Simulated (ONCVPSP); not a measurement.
# LDA (Perdew-Wang 92) ONCV dataset for boron (B), scalar-relativistic all-electron reference.

- Element: boron (B)
- Generator: ONCVPSP 4.0.1
- Type: optimised norm-conserving Vanderbilt (ONCV)
- Functional: LDA (Perdew-Wang 92)
- Relativity: scalar-relativistic
- Frozen core: [He]
- Valence charge: 3
- Reference configuration: 2s1 (charge +2)
- Partial waves: 2s: rc 0.90 bohr, ncon 5, nbas 9, qcut 6.9 1/bohr, 1 projector; p scattering state at 0.41 Ha: rc 0.95 bohr, ncon 5, nbas 10, qcut 8 1/bohr, 2 projectors, debl 1 Ha
- Local potential: polynomial inside 0.75 bohr (lpopt 5, dvloc0 3 Ha)
- Core correction: polynomial model core, fcfact 0.45

All-electron outer shells of the reference configuration (LDA (PZ), scalar-relativistic, ld1.x):

```json
{"shell": "1s", "level (eV)": "-209.12", "outermost node (bohr)": "–", "outermost maximum (bohr)": "0.21"}
{"shell": "2s", "level (eV)": "-31.34", "outermost node (bohr)": "0.46", "outermost maximum (bohr)": "1.37"}
```

Problem. Does the generator finish with these settings?

Solution. No. ONCVPSP 4.0.1 stopped with "optimize: ERROR ps0norm > uunorm, code will stop": the continuity conditions at rc already need more norm inside rc than the all-electron wave has, so norm conservation cannot be met. It happened in the s channel.

Run time: the ONCVPSP run behind this lasted 0.29 s of wall time on one thread (processor not recorded).
